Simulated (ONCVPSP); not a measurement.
**LDA (Perdew-Zunger) ONCV dataset for Mn (Z = 25), scalar-relativistic all-electron reference.**

The input file (ONCVPSP 4.0.1):

```
# ATOM AND REFERENCE CONFIGURATION
# atsym  z   nc   nv     iexc    psfile
  Mn 25.00    3    4        3      upf
#
#   n    l    f
    1    0    2.00
    2    0    2.00
    2    1    6.00
    3    0    2.00
    3    1    6.00
    3    2    5.00
    4    0    1.00
#
# PSEUDOPOTENTIAL AND OPTIMIZATION
# lmax
    2
#
#   l,   rc,      ep,       ncon, nbas, qcut
    0    1.15    0.00    3    6   13.60
    1    1.05    0.00    4    6   15.40
    2    1.15    0.00    4    8   11.10
#
# LOCAL POTENTIAL
# lloc, lpopt,  rc(5),   dvloc0
    4    1    0.85   -1.00
#
# VANDERBILT-KLEINMAN-BYLANDER PROJECTORs
# l, nproj, debl
    0    2    1.30
    1    2    3.10
    2    2    1.80
#
# MODEL CORE CHARGE
# icmod, fcfact, rcfact
    3    1.75    1.50
#
# LOG DERIVATIVE ANALYSIS
# epsh1, epsh2, depsh
   -5.00    5.00    0.04
#
# OUTPUT GRID
# rlmax, drl
    6.00    0.01
#
# TEST CONFIGURATIONS
# ncnf
    4
# nvcnf
#   n    l    f
    4
    3    0    2.00
    3    1    6.00
    3    2    5.00
    4    0    2.00
#
    4
    3    0    2.00
    3    1    6.00
    3    2    5.00
    4    0    0.00
#
    4
    3    0    2.00
    3    1    6.00
    3    2    4.00
    4    0    0.00
#
    5
    3    0    2.00
    3    1    6.00
    3    2    5.00
    4    0    0.00
    4    1    2.00
#
```

Command:

```bash
oncvpsp.x < Mn.dat > Mn.out
```

Resulting log (shortened: citation, most of the input echo, consistency checks and plot data are left out):

```
ONCVPSP  (Optimized Norm-Conservinng Vanderbilt PSeudopotential)
scalar-relativistic version 4.0.1

test_data: must have ncon+3 <= nbas <= ncon+5, l=   1
 for nproj=2
ERROR: test_data found   1 ERROR; stopping
```

The run stopped because the input breaks a rule of the program on the basis size: nbas must lie between ncon + 3 and ncon + 5.

The run took about 0.01 s on one core of a shared server CPU.
